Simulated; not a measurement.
Input:

Input:
```yaml
crystal:
  periodic: [false, false, false]
  atoms:
    - {symbol: C, position_ang: [-2.22242270, 0.37209345, -0.23874821]}
    - {symbol: C, position_ang: [-0.94632448, -0.26112626, 0.23295157]}
    - {symbol: O, position_ang: [0.19165250, 0.50256983, -0.40581113]}
    - {symbol: C, position_ang: [1.39909688, 0.22359810, -0.21483914]}
    - {symbol: O, position_ang: [1.87681025, -0.71014174, 0.51736847]}
    - {symbol: H, position_ang: [-2.31943113, 0.30384028, -1.32105929]}
    - {symbol: H, position_ang: [-3.05412410, -0.16974955, 0.21508881]}
    - {symbol: H, position_ang: [-2.28309718, 1.41410436, 0.07108766]}
    - {symbol: H, position_ang: [-0.79981487, -0.16988556, 1.30981547]}
    - {symbol: H, position_ang: [-0.83660099, -1.29396637, -0.09965610]}
    - {symbol: H, position_ang: [2.13755298, 0.83842824, -0.72445119]}
    - {symbol: H, position_ang: [1.22571516, -1.26958782, 0.98053060]}
basis:
  gaussian:
    orbitals: def2-TZVPD
hamiltonian:
  xc: {name: HSE06}
total_charge: 1
output: {forces: true}
```

**Question.** Predict the final energy.

**Answer.** -268.48552 Eh (HSE06/def2-TZVPD). The basis has 254 functions.
